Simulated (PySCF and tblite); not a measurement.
PhCHF2, C7H6F2, numbered as in [F:1][CH:2]([F:3])[c:4]1[cH:5][cH:6][cH:7][cH:8][cH:9]1.

Conformers came from 90 starts (ETKDG and KDG, MMFF94s, GFN2-xTB); geometries are PBE0-D3(BJ)/def2-SVP. Energies: B3LYP-D3(BJ)/def2-SVPD (IEF-PCM, chloroform), with GFN2-xTB thermal terms (modes under about 100 cm⁻¹ blended into free rotors). Symmetry numbers and mirror images are counted. Conformers within 3 kcal/mol (GFN2-xTB free energy) were kept, 8 at most. Couplings: B3LYP/pcSseg-1 with pcJ-1 on H, F (gas phase; spin-dipole term only for pairs with B, N, F, Si or P). Couplings are for ¹⁹F, ¹H. Run with PySCF (density fitting) and tblite.

Torsions listed: F1–C2–C4–C5.

| conformer | shape | weight % |
| --- | --- | --- |
| 1 | -61° | 74.9 |
| 2 | 30° | 25.1 |

Give the couplings in each conformer and the averages at 298.15 K (pairs that fast motion interchanges averaged).


| coupling | pairs | 1 | 2 | average (Hz) |
| --- | --- | --- | --- | --- |
| ²J(F1,H2) | 2 | 62.5 | 67.6 | 63.7 |
| ⁴J(F1,H5) | 4 | -1.2 | -0.1 | -0.9 |
| ⁵J(F1,H6) | 4 | 0.9 | 0.9 | 0.9 |
| ⁶J(F1,H7) | 2 | -1.4 | -1.1 | -1.3 |
| ³J(H5,H6) | 2 | 8.6 | 8.8 | 8.7 |
| ⁴J(H5,H7) | 2 | 0.8 | 0.8 | 0.8 |
| ⁴J(H5,H9) | 1 | 1.4 | 1.5 | 1.4 |
| ³J(H6,H7) | 2 | 8.3 | 8.3 | 8.3 |
| ⁴J(H6,H8) | 1 | 0.8 | 0.8 | 0.8 |

Only couplings over up to 6 bonds are listed; longer-range ones, if any, are left out.

Computed couplings to fluorine can be off by tens of per cent at such levels.

F–F couplings are left out: such levels miss them by tens of Hz and can give the wrong sign.

Timing: the calculation behind this (15 atoms in its input) took 3.2 min (wall time) on one thread of Arm Neoverse V2. The host was shared, so the time is rough.
